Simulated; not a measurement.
Species: V III. Configuration: [Ne] 3s1.75 3p6 3d3 4s0.25 (fractional occupations, a model configuration). Calculated with a radial shooting solver on a logarithmic mesh with Libxc functionals: Dirac Kohn-Sham, OLYP, spin-unpolarised, spherical densities, finite nucleus; open shells fill j = l - 1/2 first; Fermi nuclear charge, rms radius 3.6002 fm.

Normalised radial functions P(r) = r R(r) (large component), r in bohr:

r           4p1/2
0.00431    0.0009
0.005613   0.0014
0.007367   0.0023
0.00967    0.0038
0.01269    0.0062
0.01666    0.0100
0.02169    0.0158
0.02848    0.0248
0.03738    0.0382
0.04906    0.0570
0.06439    0.0819
0.08385    0.1104
0.1101     0.1398
0.1445     0.1594
0.1896     0.1541
0.2489     0.1076
0.3241     0.0162
0.4254    -0.1116
0.5584    -0.2301
0.7329    -0.2756
0.962     -0.1964
1.263      0.0067
1.644      0.2638
2.158      0.4969
2.833      0.6064
3.718      0.5443
4.881      0.3500
6.355      0.1500
8.342      0.0370
10.95      0.0048

4p1/2 (empty): eigenvalue -13.586 eV, 2 radial nodes at r = 0.336, 1.25 bohr, <r> = 3.36 bohr, 90 % of the charge inside 4.94 bohr.

Run time: the calculation behind this took 0.13 s of wall time on one thread (processor not recorded).
